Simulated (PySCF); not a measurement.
**Nuclear quadrupole coupling in 5-phenyl-1,2,3-thiadiazole**

Species: 5-phenyl-1,2,3-thiadiazole, C8H6N2S.
SMILES with atom numbers: `[cH:1]1[cH:2][cH:3][c:4](-[c:5]2[cH:6][n:7][n:8][s:9]2)[cH:10][cH:11]1` (hydrogens: H12 on C1; H13 on C2; H14 on C3; H15 on C6; H16 on C10; H17 on C11)

Structure used (GFN2-xTB), in Å, numbered top down from 1:
```xyz
17
C8H6N2S angstrom
C     -2.6639   -0.0004   -0.0065
C     -2.0195    0.8670    0.8608
C     -0.6401    0.9068    0.9040
C      0.1216    0.0779    0.0776
C      1.5656    0.1239    0.1260
C      2.5060   -0.5944   -0.5944
N      3.7679   -0.2883   -0.2854
N      3.9006    0.5932    0.6006
S      2.4576    1.1669    1.1751
C     -0.5386   -0.7926   -0.7931
C     -1.9187   -0.8282   -0.8308
H     -3.7424   -0.0314   -0.0399
H     -2.5950    1.5145    1.5056
H     -0.1395    1.5838    1.5815
H      2.3171   -1.3392   -1.3432
H      0.0310   -1.4414   -1.4398
H     -2.4167   -1.5059   -1.5081
```

Field gradients from the PBE0/pcSseg-1 density (PySCF, non-relativistic), principal values in atomic units, ordered |Vxx| ≤ |Vyy| ≤ |Vzz|:

```json
{"atom": "N7", "Vxx": "0.5123", "Vyy": "0.6622", "Vzz": "-1.1745"}
{"atom": "N8", "Vxx": "0.2750", "Vyy": "0.7492", "Vzz": "-1.0242"}
{"atom": "S9", "Vxx": "-0.5573", "Vyy": "-1.3723", "Vzz": "1.9296"}
```

**Question.** Find the asymmetry η = (Vxx − Vyy)/Vzz and the couplings χ = eQV/h (234.96 MHz × Q in barn × V in au), with Q(14N) = 0.02044 b, Q(33S) = −0.0678 b.

**Answer.** 
```csv
atom,environment,nucleus,η,χzz (MHz),χxx (MHz),χyy (MHz)
N7,pyridine-type nitrogen,14N,0.13,-5.64,2.46,3.18
N8,pyridine-type nitrogen,14N,0.46,-4.919,1.321,3.598
S9,ring sulfur,33S,0.42,-30.74,8.88,21.86
```

**Question.** What is Vzz at S9 in SI units (1 au = 9.71736 × 10²¹ V/m²)?

**Answer.** 1.9296 au = 18.751 × 10²¹ V/m².

**Question.** And the gradient at the other heavy atoms, for which no coupling is worked out here?

**Answer.** 
```json
{"atom": "C1", "environment": "aromatic CH carbon", "Vzz (au)": "0.340", "η": "0.13"}
{"atom": "C2", "environment": "aromatic CH carbon", "Vzz (au)": "0.336", "η": "0.13"}
{"atom": "C3", "environment": "aromatic CH carbon", "Vzz (au)": "0.303", "η": "0.27"}
{"atom": "C4", "environment": "substituted aromatic carbon", "Vzz (au)": "0.257", "η": "0.69"}
{"atom": "C5", "environment": "substituted aromatic carbon", "Vzz (au)": "-0.268", "η": "0.38"}
{"atom": "C6", "environment": "aromatic CH next to a ring nitrogen", "Vzz (au)": "-0.169", "η": "0.90"}
{"atom": "C10", "environment": "aromatic CH carbon", "Vzz (au)": "0.309", "η": "0.20"}
{"atom": "C11", "environment": "aromatic CH carbon", "Vzz (au)": "0.336", "η": "0.14"}
```

**Question.** What couplings would deuterons (Q(2H) = 0.00286 b) have in place of the hydrogens, at this geometry?

**Answer.** 
```json
{"atom": "H12", "bonded to": "C1", "bond length (Å)": "1.079", "Vzz (au)": "0.3271", "η": "0.06", "χzz (kHz)": "220"}
{"atom": "H13", "bonded to": "C2", "bond length (Å)": "1.080", "Vzz (au)": "0.3258", "η": "0.06", "χzz (kHz)": "219"}
{"atom": "H14", "bonded to": "C3", "bond length (Å)": "1.081", "Vzz (au)": "0.3223", "η": "0.10", "χzz (kHz)": "217"}
{"atom": "H15", "bonded to": "C6", "bond length (Å)": "1.073", "Vzz (au)": "0.3393", "η": "0.08", "χzz (kHz)": "228"}
{"atom": "H16", "bonded to": "C10", "bond length (Å)": "1.079", "Vzz (au)": "0.3282", "η": "0.08", "χzz (kHz)": "221"}
{"atom": "H17", "bonded to": "C11", "bond length (Å)": "1.080", "Vzz (au)": "0.3259", "η": "0.06", "χzz (kHz)": "219"}
```

Isolated species at its GFN2-xTB geometry (one conformer only). GFN2-xTB bond lengths can be off by several hundredths of an ångström, more for odd bonds, and the gradients follow them. A larger basis could move these couplings by a tenth or more.

Cost: the PBE0/pcSseg-1 NMR shielding run behind this (17 atoms in its input) took 52 s of wall time on one thread of Arm Neoverse V1, with a peak memory of 1 GiB. The host was shared with other jobs.
